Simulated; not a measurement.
Ge2+, 30 electrons, occupied as [Ar] 3d10 4s1.75 4p0.25 (fractional occupations, a model configuration). All-electron calculation, scalar-relativistic Kohn-Sham, LDA (Slater exchange, Perdew-Zunger correlation), spin-unpolarised, spherical densities, point nucleus. Program: a radial shooting solver on a logarithmic mesh with Libxc functionals.

Normalised radial functions P(r) = r R(r), r in bohr:

```
   r/bohr * 3s (the largest magnitude, 1.4, reaches the edge; | marks zero)
 0.002351                             | *
 0.002672                             | *
 0.003061                             |  *
 0.003507                             |  *
 0.004018                             |  *
 0.004603                             |   *
 0.005274                             |   *
 0.005994                             |   *
 0.006867                             |    *
 0.007868                             |    *
 0.009014                             |     *
  0.01033                             |     *
  0.01183                             |      *
  0.01345                             |      *
  0.01541                             |       *
  0.01765                             |       *
  0.02022                             |       *
  0.02317                             |       *
  0.02654                             |       *
  0.03041                             |       *
  0.03456                             |      *
   0.0396                             |     *
  0.04537                             |    *
  0.05197                             |  *
  0.05955                             *
  0.06822                           * |
  0.07754                        *    |
  0.08883                     *       |
   0.1018                  *          |
   0.1166                *            |
   0.1336               *             |
    0.153              *              |
   0.1739                *            |
   0.1993                   *         |
   0.2283                        *    |
   0.2616                             |*
   0.2997                             |       *
   0.3433                             |              *
   0.3902                             |                   *
   0.4471                             |                        *
   0.5122                             |                          *
   0.5868                             |                          *
   0.6723                             |                        *
   0.7703                             |                    *
   0.8825                             |               *
    1.003                             |           *
    1.149                             |       *
    1.317                             |    *
    1.508                             |  *
    1.728                             |*
     1.98                             |*
     2.25                             *
    2.578                             *
    2.953                             *
    3.384                             *
    3.877                             *
    4.441                             *
    5.048                             *
    5.783                             *
    6.626                             *
    7.591                             *
```

3s: eigenvalue -188.23 eV, 2 radial nodes at r = 0.0608, 0.257 bohr, <r> = 0.625 bohr, 90 % of the charge inside 0.936 bohr.

Cost: the calculation behind this took 0.13 s of wall time on one thread (processor not recorded).
